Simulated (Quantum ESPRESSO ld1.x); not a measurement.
The fermium ion Fm19+, configuration [Hg] 5f1. All-electron calculation, Dirac Kohn-Sham, PBEsol, spin-unpolarised, spherical densities, point nucleus; open shells are shared between the two j in proportion to 2j + 1. Program: ld1.x of Quantum ESPRESSO 7.5.

Spin-orbit splittings of the eigenvalues, e(l+1/2) - e(l-1/2), with zeta = 2 splitting/(2l+1) and mean radii in bohr:

| shell | occ. | splitting (eV) | zeta (eV) | <r> j=l-1/2 | <r> j=l+1/2 |
|---|---|---|---|---|---|
| 2p | 6 | 5853 | 3902 | 0.03949 | 0.05090 |
| 3p | 6 | 1379 | 919.1 | 0.1208 | 0.1412 |
| 3d | 10 | 264.3 | 105.7 | 0.1211 | 0.1270 |
| 4p | 6 | 376.0 | 250.7 | 0.2755 | 0.3141 |
| 4d | 10 | 66.79 | 26.72 | 0.3075 | 0.3185 |
| 4f | 14 | 18.67 | 5.335 | 0.3003 | 0.3055 |
| 5p | 6 | 103.4 | 68.92 | 0.5720 | 0.6432 |
| 5d | 10 | 16.69 | 6.676 | 0.6832 | 0.7035 |
| 5f | 1 | 3.730 | 1.066 | 0.7911 | 0.8005 |

Timing: the calculation behind this took 0.87 s on one thread (processor not recorded).
